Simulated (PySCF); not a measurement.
**Finite-field polarisability of Re²⁺ (rhenium, charge +2)**

[Xe] 4f14 5d5, high-spin 6S determinant. All numbers are calculated (PySCF 2.14, scalar relativity by spin-free X2C-1e, in ANO-RCC-VTZP (8s7p5d3f2g1h, 104 functions)). Frozen: [Xe] 4f14. Energy changes in a uniform field (μhartree):

```csv
axis,F (au),HF,MP2,CCSD,CCSD(T)
x,0.0046,-101.258,-102.317,-102.846,-102.959
x,0.0092,-405.333,-409.577,-411.705,-412.158
```

**Question.** Derive α along x at CCSD(T) from the two fields.

**Answer.** With ΔE = −αF²/2 − γF⁴/24, α = −(16 ΔE(F) − ΔE(2F))/(6F²) = 9.729 bohr³.

**Question.** And the mean polarisability at each level?

**Answer.** HF 9.568, MP2 9.668, CCSD 9.718, CCSD(T) 9.729 bohr³.

The basis has no added diffuse functions, which lowers α.
